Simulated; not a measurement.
All-electron atom: Ds in [Rn] 5f14 6d9 7s1 (a chosen configuration; the ground configuration is not known).

Calculated with a radial shooting solver on a logarithmic mesh with Libxc functionals: Dirac Kohn-Sham, PBEsol, spin-unpolarised, spherical densities, point nucleus; open shells fill j = l - 1/2 first.

Energy parts (hartree):
total: -45184.2676
kinetic: 64554.1127
electron-nucleus: -125269.3801
Hartree: 16200.6809
exchange-correlation: -669.6811

Orbitals (lengths in bohr, moments of r in powers of bohr; <r^-3> diverges for s and p1/2; r(90%) holds 90 % of the orbital's charge):
orbital  occ.  eigenvalue (hartree)      <r>  <r^-3>      <r^2>  r(90%)  small-component weight
1s1/2       2             -6740.959  0.01008       -  0.0001482  0.0192                1.99e-01
2s1/2       2             -1357.515  0.04146       -   0.002116  0.0670                4.89e-02
2p1/2       2             -1313.955  0.03248       -   0.001385  0.0568                4.90e-02
2p3/2       4             -952.7804  0.04557   69040   0.002538  0.0743                3.74e-02
3s1/2       2             -361.2936   0.1098       -    0.01399   0.164                1.71e-02
3p1/2       2             -342.0246   0.1020       -    0.01232   0.156                1.71e-02
3p3/2       4             -255.0208   0.1253   18590    0.01832   0.188                1.36e-02
3d3/2       4             -227.7797   0.1069    3365    0.01343   0.167                1.35e-02
3d5/2       6             -212.6566   0.1133    2276    0.01495   0.175                1.28e-02
4s1/2       2             -101.8212   0.2359       -    0.06311   0.339                6.62e-03
4p1/2       2             -92.82313   0.2322       -    0.06167   0.337                6.50e-03
4p3/2       4             -68.22290   0.2751    5399    0.08607   0.397                5.17e-03
4d3/2       4             -55.05933   0.2667   952.9    0.08198   0.394                4.94e-03
4d5/2       6             -51.03378   0.2782   621.4    0.08895   0.410                4.66e-03
4f5/2       6             -33.73112   0.2578   168.0    0.07675   0.393                4.31e-03
4f7/2       8             -32.55618   0.2631   152.7    0.07983   0.400                4.20e-03
5s1/2       2             -25.70893   0.4689       -     0.2462   0.660                2.47e-03
5p1/2       2             -21.81176   0.4786       -     0.2577   0.679                2.35e-03
5p3/2       4             -14.87310   0.5642    1514     0.3574   0.799                1.81e-03
5d3/2       4              -9.43722   0.5998   239.2     0.4079   0.865                1.57e-03
5d5/2       6              -8.45137   0.6260   152.5     0.4441   0.903                1.46e-03
5f5/2       6              -2.11562   0.7454   29.21     0.6497    1.13                1.02e-03
5f7/2       8              -1.91890   0.7642   25.98     0.6835    1.16                9.81e-04
6s1/2       2              -4.34633   0.9741       -      1.058    1.37                7.04e-04
6p1/2       2              -3.01071    1.051       -      1.238    1.50                6.03e-04
6p3/2       4              -1.65963    1.300   271.4      1.898    1.87                3.97e-04
6d3/2       4              -0.26522    1.842   22.95      4.004    2.84                1.98e-04
6d5/2       5              -0.17702    2.034   12.86      4.955    3.19                1.63e-04
7s1/2       1              -0.29990    2.634       -      7.893    3.89                9.03e-05

The highest occupied level is 6d5/2 at -4.817 eV. The density falls to 0.001 e/bohr^3 at r = 4.44 bohr. Summed over all electrons, <r^2> = 79.81 bohr^2, which gives a Langevin (diamagnetic) susceptibility term of -63.2 x 10^-6 cm^3/mol.

Run on one thread of a shared host, so times are rough (Arm Neoverse N1): 0.31 s of CPU time, 0.31 s wall, 15 iterations on 2728 mesh points.
